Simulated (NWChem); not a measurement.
Species: AlAsH₆O₂; SMILES of its parts [AsH3].[OH][AlH][OH]

```xyz
10

Al    -0.0354    -1.3584    -0.4814
H     -0.0249    -1.3484    -2.0682
O      1.2974    -1.9405     0.4363
H      2.1001    -2.2874     0.0452
O     -1.5657    -1.3579     0.3102
H     -1.6686    -1.6766     1.2088
As     0.0696     1.3104     0.0126
H      1.1116     2.3629    -0.3100
H     -0.0841     1.6627     1.4742
H     -1.1258     2.0912    -0.4805
```
Atoms are numbered in this order, from 1.

Computed with NWChem. Pople sets run with spherical d functions. All runs use the structure optimised with PBE0/def2-SVP. Total energies compare along this basis series because the functional is fixed.

```
level         basis functions  energy (Ha)  highest occupied level (eV)  orbital gap (eV)  dipole (D)
------------  ---------------  -----------  ---------------------------  ----------------  ----------
PBE/STO-3G                 43   -2601.3378                        -0.38              4.67        3.35
PBE/3-21G                  65   -2618.8102                        -5.58              5.12        2.94
PBE/6-31G*                 90   -2631.4746                        -6.08              5.44        2.87
PBE/6-311G**              142   -2631.8230                        -6.29              5.33        2.75
```
